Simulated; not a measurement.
## Abstraction of H: C2H6OSi + C4H7 → C2H5OSi + C4H8

Species: C2H6OSi `C=C[SiH2]O`, singlet; C4H7 `[CH]1CCC1`, doublet; C2H5OSi `C=C[SiH]O`, doublet; C4H8 (cyclobutane) `C1CCC1`, singlet. A radical takes H: the energy is the difference in strength between the Si–H bond broken and the C–H bond made.

Shapes, held fixed at every level: PBE0-D4/def2-TZVP. Flexible molecules stand in one conformer, not always the lowest. Programs: an electronic-structure code. The zero-point and thermal change to 298 K, harmonic and unscaled (PBE0-D4/def2-TZVP), is +13.9 kJ/mol.

| level | kind | ΔH(298 K) (kJ/mol) | less CCSD(T)/CBS estimate | core time (sum over the molecules) |
| --- | --- | --- | --- | --- |
| MP2/def2-SVP | perturbation theory | -26.5 | +2.4 | – |
| HF/def2-SVP | Hartree–Fock | -6.7 | +22.2 | – |
| r2SCAN-D4/def2-TZVPP | meta-GGA | -28.4 | +0.5 | 66 s |
| BHLYP-D4/def2-TZVPP | global hybrid | -19.6 | +9.3 | 45 s |
| r2SCAN0-D4/def2-TZVPP | global hybrid | -25.4 | +3.5 | 69 s |
| wB97M-V/def2-TZVPP | range-separated hybrid | -25.2 | +3.7 | 2.2 min |
| CCSD(T)/def2-SVP | coupled cluster or CI | -33.5 | -4.6 | 69 s |
| CCSD(T)/CBS estimate | coupled cluster or CI | -28.9 | 0.0 | 54 min |

The highest level, CCSD(T)/CBS estimate, gives ΔH(298 K) = -28.9 kJ/mol; the levels span -33.5 to -6.7. The column of differences is taken from that level and isn't an error. No measured value is set beside it here. Spin contamination: C2H5OSi (⟨S²⟩ up to 0.87). Open shells run unrestricted. The CBS estimate extrapolates MP2 from def2-TZVPP and def2-QZVPP and adds CCSD(T) − MP2 in the triple-zeta set, cores frozen. Core time is wall time times threads, on shared x86 and Arm servers, and rough.

Cost: 24 of the runs behind this (inputs of 9 to 12 atoms) needed 1.8 s to 4 min of wall time each (median 6.5 s), on 2 to 4 threads of Arm Neoverse V1 or Arm Neoverse V2 (where recorded). For example: BHLYP-D4/def2-TZVPP single point (4 runs), 2.7 to 6 s each; PBE0-D4/def2-TZVP vibrational analysis (4 runs), 40 s to 4 min each. Each time covers all that its run computed. Some hosts were shared, so the times are rough. The program was a development build.
